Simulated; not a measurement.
Ge XVI, 17 electrons, occupied as [He] 2s2 2p5 3s2 3p5 3d1 (not the ground configuration).

All-electron calculation, Dirac Kohn-Sham, OLYP, spin-unpolarised, spherical densities, point nucleus; open shells fill j = l - 1/2 first. Program: a radial shooting solver on a logarithmic mesh with Libxc functionals.

Energy parts (eV):
part                       energy
total                  -52853.970
kinetic                 54100.860
electron-nucleus      -118164.402
Hartree                 12870.628
exchange-correlation    -1661.056

Orbitals (lengths in bohr, moments of r in powers of bohr; r(max) is where P^2 peaks):
[
 {"orbital": "1s1/2", "occ.": "2", "eigenvalue (eV)": "-11575.00", "r(max)": "0.03073", "small-component weight": "1.34e-02"},
 {"orbital": "2s1/2", "occ.": "2", "eigenvalue (eV)": "-1943.702", "r(max)": "0.1746", "small-component weight": "2.69e-03"},
 {"orbital": "2p1/2", "occ.": "2", "eigenvalue (eV)": "-1802.963", "r(max)": "0.1377", "small-component weight": "2.66e-03"},
 {"orbital": "2p3/2", "occ.": "3", "eigenvalue (eV)": "-1769.862", "r(max)": "0.1406", "small-component weight": "2.61e-03"},
 {"orbital": "3s1/2", "occ.": "2", "eigenvalue (eV)": "-616.6944", "r(max)": "0.4990", "small-component weight": "8.33e-04"},
 {"orbital": "3p1/2", "occ.": "2", "eigenvalue (eV)": "-567.7601", "r(max)": "0.4821", "small-component weight": "8.01e-04"},
 {"orbital": "3p3/2", "occ.": "3", "eigenvalue (eV)": "-561.2190", "r(max)": "0.4880", "small-component weight": "7.90e-04"},
 {"orbital": "3d3/2", "occ.": "1", "eigenvalue (eV)": "-483.7103", "r(max)": "0.4032", "small-component weight": "7.23e-04"},
 {"orbital": "3d5/2", "occ.": "0", "eigenvalue (eV)": "-482.3790", "r(max)": "0.4047", "small-component weight": "7.20e-04"},
 {"orbital": "4s1/2", "occ.": "0", "eigenvalue (eV)": "-292.8156", "r(max)": "1.091", "small-component weight": "3.33e-04"},
 {"orbital": "4p1/2", "occ.": "0", "eigenvalue (eV)": "-274.1495", "r(max)": "1.107", "small-component weight": "3.20e-04"},
 {"orbital": "4p3/2", "occ.": "0", "eigenvalue (eV)": "-272.2001", "r(max)": "1.116", "small-component weight": "3.17e-04"},
 {"orbital": "4d3/2", "occ.": "0", "eigenvalue (eV)": "-243.4468", "r(max)": "1.113", "small-component weight": "2.91e-04"},
 {"orbital": "4d5/2", "occ.": "0", "eigenvalue (eV)": "-243.0424", "r(max)": "1.116", "small-component weight": "2.90e-04"},
 {"orbital": "4f5/2", "occ.": "0", "eigenvalue (eV)": "-216.3557", "r(max)": "0.9427", "small-component weight": "2.46e-04"},
 {"orbital": "4f7/2", "occ.": "0", "eigenvalue (eV)": "-216.2569", "r(max)": "0.9437", "small-component weight": "2.46e-04"}
]

The highest occupied level is 3d3/2 at -483.71 eV. The density falls to 0.001 e/bohr^3 at r = 1.45 bohr.

Timing: the run behind this needed 0.08 s on one thread (processor not recorded).
